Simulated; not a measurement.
All-electron atom: Cf74+ in [Ar] 3d6. Method: non-relativistic Kohn-Sham, TPSS, spin-polarised, spherical densities, point nucleus; open shells are filled with parallel spins first (spin-orbit coupling, left out, can overturn this in heavy ions); meta-GGA in the generalised Kohn-Sham scheme; relativity is left out, which matters for an element this heavy; computed with a radial shooting solver on a logarithmic mesh with Libxc functionals.

Radial electron density D(r) = 4 pi r^2 rho(r):

r (bohr)  D(r) (e/bohr)  spin D(r)
0.001703          17.70  -0.000628
0.002114          25.16  -0.000889
0.002624          35.08   -0.00123
0.003256          47.75   -0.00166
0.004042          63.13   -0.00215
0.005056          81.15   -0.00261
0.006275          98.85   -0.00274
0.007788          114.2   -0.00179
0.009666          124.2    0.00245
0.012             126.7     0.0163
0.01501           122.3     0.0607
0.01863           117.0      0.185
0.02312           119.1      0.518
0.02869           134.1       1.35
0.0359            157.6       3.35
0.04455           170.2       7.25
0.05529           158.5       13.9
0.06862           130.1       23.0
0.08517           112.6       32.0
0.1066            118.0       35.7
0.1322            118.4       30.1
0.1641            87.00       18.3
0.2037            40.70       7.38
0.2528            10.92       1.80
0.3163            1.379      0.215
0.3925          0.08149     0.0126
0.4872         0.001764   0.000280

D(r) has 3 maxima, at r = 0.0115, 0.0453, 0.120 bohr, and minima at 0.0200, 0.0886 bohr, inside which lie 1.94, 11.56 electrons.

Run time: the calculation behind this needed 0.08 s (wall time) on one thread (processor not recorded).
